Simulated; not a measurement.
PBE exchange is replaced step by step with exact exchange (0 % is PBE, 25 % PBE0; no dispersion term), basis def2-SVP. System: RhCl tetraazaporphyrin (C16H8ClN8Rh). Charge 0, multiplicity 1. Geometry: PBE-D4/def2-SVP, each spin state at its own.

Geometry of the singlet:

```csv
atom,x (Å),y (Å),z (Å)
C1,-0.723,-2.446,-3.377
C2,-1.535,-1.389,-3.691
C3,-1.434,-0.424,-2.600
N4,-2.077,0.741,-2.566
C5,-1.989,1.611,-1.563
C6,-2.699,2.887,-1.514
C7,-2.347,3.505,-0.344
C8,-1.413,2.622,0.350
N9,-0.847,2.901,1.522
C10,-0.004,2.088,2.154
C11,0.613,2.382,3.445
C12,1.425,1.325,3.759
C13,1.324,0.360,2.667
N14,1.991,-0.791,2.619
C15,1.886,-1.672,1.626
C16,2.607,-2.940,1.570
C17,2.255,-3.559,0.400
C18,1.310,-2.683,-0.287
N19,0.760,-2.952,-1.469
C20,-0.107,-2.153,-2.086
N21,-0.582,-0.935,-1.642
N22,1.098,-1.568,0.498
N23,0.433,0.848,1.733
N24,-1.243,1.482,-0.409
H25,-0.534,-3.368,-3.939
H26,-2.169,-1.239,-4.572
H27,-3.382,3.226,-2.301
H28,-2.674,4.471,0.056
H29,0.415,3.298,4.012
H30,2.051,1.169,4.644
H31,3.288,-3.281,2.358
H32,2.578,-4.527,0.002
Rh33,-0.004,-0.003,0.003
Cl34,1.731,1.013,-1.056
```

In the def2 sets Rh takes a core potential; there is no spin–orbit coupling. Single mean-field runs in def2-SVP are fitted with def2-universal-jkfit. The restricted singlet is unstable towards broken spin symmetry in Hartree–Fock (as tested in another run); at PBE with 5 % exact exchange/def2-SVP, PBE with 10 % exact exchange/def2-SVP, PBE with 15 % exact exchange/def2-SVP, PBE with 35 % exact exchange/def2-SVP and others this wasn't settled. At PBE with 50 % exact exchange/def2-SVP the charge 0 triplet is spin-contaminated (final ⟨S²⟩ up to 2.14, 2.00 for a pure state).

```csv
exact exchange (%),HOMO (eV),LUMO (eV),gap (eV),triplet − singlet (kJ/mol)
5,-5.93,-4.15,1.78,81.2
10,-6.09,-3.96,2.13,83.1
15,-6.20,-3.76,2.44,84.7
35,-6.63,-3.22,3.41,88.0
50,-6.93,-2.94,3.99,87.0
```

Run times: 10 timed runs behind this (inputs of 34 atoms) needed 7 to 21 s of wall time each (median 12 s), on one NVIDIA H100 GPU, with 2 threads of AMD EPYC 7R13. Launch command: `dft run in.yaml --threads 2 --pin off --events-out ev --progress --plain --max-ram 32768MiB --backend cuda --devices 0, --max-vram 18GiB`. The hosts and some GPUs were shared, and the program was a development build.
